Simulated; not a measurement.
U+, configuration [Xe] 4f14 5d10 5f3 6p6 7s2 6f2 (not the ground configuration). Calculated with a radial shooting solver on a logarithmic mesh with Libxc functionals: scalar-relativistic Kohn-Sham, TASK exchange with Perdew-Wang LDA correlation, spin-polarised, spherical densities, finite nucleus; open shells are filled with parallel spins first (spin-orbit coupling, left out, can overturn this in heavy ions); meta-GGA in the generalised Kohn-Sham scheme; Fermi nuclear charge, rms radius 5.8571 fm.

Radial electron density D(r) = 4 pi r^2 rho(r):

```
   r/bohr * D(r) (the largest magnitude, 181, reaches the edge; | marks zero)
 0.001485 |          *
 0.001757 |            *
 0.002078 |               *
 0.002458 |                  *
 0.002908 |                      *
  0.00344 |                          *
 0.004069 |                             *
 0.004814 |                                 *
 0.005694 |                                    *
 0.006736 |                                      *
 0.007905 |                                       *
 0.009351 |                                       *
  0.01106 |                                      *
  0.01309 |                                    *
  0.01548 |                                   *
  0.01831 |                                   *
  0.02166 |                                     *
  0.02562 |                                         *
  0.03031 |                                               *
  0.03585 |                                                    *
  0.04241 |                                                      *
  0.04977 |                                                    *
  0.05888 |                                               *
  0.06965 |                                           *
  0.08239 |                                           *
  0.09746 |                                                *
   0.1153 |                                                    *
   0.1364 |                                                 *
   0.1613 |                                        *
   0.1908 |                                *
   0.2258 |                                *
   0.2649 |                                    *
   0.3134 |                                    *
   0.3707 |                             *
   0.4386 |                   *
   0.5188 |             *
   0.6137 |           *
    0.726 |          *
   0.8588 |        *
    1.016 |     *
    1.202 |   *
    1.422 |  *
    1.668 | *
    1.973 |*
    2.334 |*
    2.761 |*
    3.267 *
    3.864 *
    4.571 *
    5.407 *
    6.396 *
    7.566 *
    8.879 *
     10.5 *
    12.43 *
     14.7 *
    17.39 *
```

D(r) has 4 maxima, at r = 0.00856, 0.0424, 0.118, 0.292 bohr, and minima at 0.0173, 0.0748, 0.208 bohr, inside which lie 1.84, 10.85, 30.07 electrons.

The run behind this took 0.35 s (wall time) on one thread (processor not recorded).
